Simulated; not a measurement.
**Reading a saddle point**

A first-order saddle point of CH₇AlO₃, singlet, PBE0-D4/def2-TZVP, with one imaginary mode of 1175i cm⁻¹:

| atom | x (Å) | y (Å) | z (Å) |
| --- | --- | --- | --- |
| Al1 | -0.6917 | -0.5100 | 0.5517 |
| H2 | 0.0860 | 0.2253 | 1.9561 |
| O3 | -1.0444 | -2.1248 | 0.9177 |
| O4 | -1.7368 | 0.5621 | -0.2536 |
| H5 | 0.7980 | 0.2550 | 1.1748 |
| O6 | 1.0083 | -0.1328 | 0.0233 |
| C7 | 1.4264 | 0.7802 | -0.9787 |
| H8 | -1.7789 | -2.6186 | 0.5630 |
| H9 | -2.6894 | 0.5344 | -0.2130 |
| H10 | 2.4642 | 1.0632 | -0.7951 |
| H11 | 1.3627 | 0.2926 | -1.9531 |
| H12 | 0.7956 | 1.6732 | -0.9932 |

Computed with an electronic-structure code (basis: def2-TZVPP and def2-QZVPP); correlated methods freeze the cores. Extrapolation: Hartree–Fock as exp(−7.88 √X), correlation as X^−2.97.

**Question.** Which contacts change along the imaginary mode, and what lies on either side? (Judge from chemistry; the calculation decides.)

**Answer.** The calculation gives: The step is AlH₃O₂ ([OH][AlH][OH]) + CH₄O ([CH3][OH]) → CH₅AlO₃ ([CH3][O][Al]([OH])[OH]) + H₂, with the molecules in contact on both sides. Shortening one way: Al1–O6, H2–H5; lengthening the same way: Al1–H2, H5–O6.
```tsv
pair	one side (Å)	saddle (Å)	other side (Å)
Al1–O6	1.96	1.82	1.68
H2–H5	3.39	1.06	0.75
Al1–H2	1.58	1.77	2.39
H5–O6	0.97	1.23	2.95
```

**Question.** Which side is lower, and how far does the saddle lie above each? (Judge from chemistry; the value comes from the calculation.)

**Answer.** By the calculation: The side with Al1–O6, H2–H5 short is lower by 10.6 kJ/mol; the saddle lies 96.9 kJ/mol above it and 86.3 kJ/mol above the other (CCSD(T) at an estimated basis limit (MP2 extrapolated from triple and quadruple zeta, plus CCSD(T) − MP2 in triple zeta); electronic energies).

No T1 diagnostic of these runs exceeds 0.013.

The step is the kind of ligand exchange by which a precursor binds to a hydroxyl group, or is hydrolysed, in atomic layer deposition of oxides.

Labels in which every atom is bracketed show which atoms are joined, not bond orders.

For scale, one of the runs: CCSD(T)/def2-TZVPP, 264 basis functions, launched by `dft run in.yaml --threads 8 --pin off --events-out ev --progress --plain --max-ram 19148MiB`. Hardware: 8 CPU threads of an Intel Xeon Platinum 8259CL, shared host. Wall time 61 s; peak host memory 6.7 GiB.
